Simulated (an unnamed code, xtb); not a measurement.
Redistribution: CH6O3Si + C2H10Si2 → CH8O2Si2 + C2H8OSi

Species: CH6O3Si `CO[SiH](O)O`, singlet; C2H10Si2 `CC[SiH2][SiH3]`, singlet; CH8O2Si2 `CO[SiH](O)[SiH3]`, singlet; C2H8OSi `CC[SiH2]O`, singlet. The partners trade OH for SiH3; both sit on Si, so the bond types are kept.

Shapes, held fixed at every level: PBE0-D4/def2-TZVP. Flexible molecules stand in one conformer, not always the lowest. Programs: unnamed code, xtb 6.7.1. The zero-point and thermal change to 298 K, harmonic and unscaled (PBE0-D4/def2-TZVP), is -0.1 kJ/mol.

| level | kind | ΔH(298 K) (kJ/mol) | less CCSD(T)/CBS estimate | core time (sum over the molecules) |
| --- | --- | --- | --- | --- |
| GFN1-xTB | semi-empirical | -42.2 | -82.6 | – |
| HF/def2-SVP | Hartree–Fock | +42.6 | +2.2 | – |
| SPW92/def2-TZVPP | LDA | +42.1 | +1.7 | 29 s |
| PBE-D4/def2-TZVPP | GGA | +37.7 | -2.7 | 52 s |
| B3LYP-D4/def2-TZVPP | global hybrid | +37.4 | -3.0 | 1.8 min |
| wB97X-V/def2-TZVPP | range-separated hybrid | +38.1 | -2.3 | 2.6 min |
| MP2/def2-TZVPP | perturbation theory | +40.6 | +0.2 | – |
| CCSD(T)/CBS estimate | coupled cluster or CI | +40.4 | 0.0 | 62 min |

The highest level, CCSD(T)/CBS estimate, gives ΔH(298 K) = +40.4 kJ/mol; the levels span -42.2 to +42.6. They disagree on the sign: 7 of 8 are positive. GFN1-xTB strays far from the other rows. The column of differences is taken from that level and isn't an error. No measured value is set beside it here. The CBS estimate extrapolates MP2 from def2-TZVPP and def2-QZVPP and adds CCSD(T) − MP2 in the triple-zeta set, cores frozen. Core time is wall time times threads, on shared x86 and Arm servers, and rough.

Cost: 37 of the runs behind this, on 1 to 4 threads of various Arm Neoverse and Intel Xeon processors (where recorded). Among them: PBE0-D4/def2-TZVP vibrational analysis in the unnamed code (4 runs, 11 to 14 atoms), 65 s to 4.1 min each on 4 threads. Some hosts were shared, so the times are rough. The unnamed code was a development build.
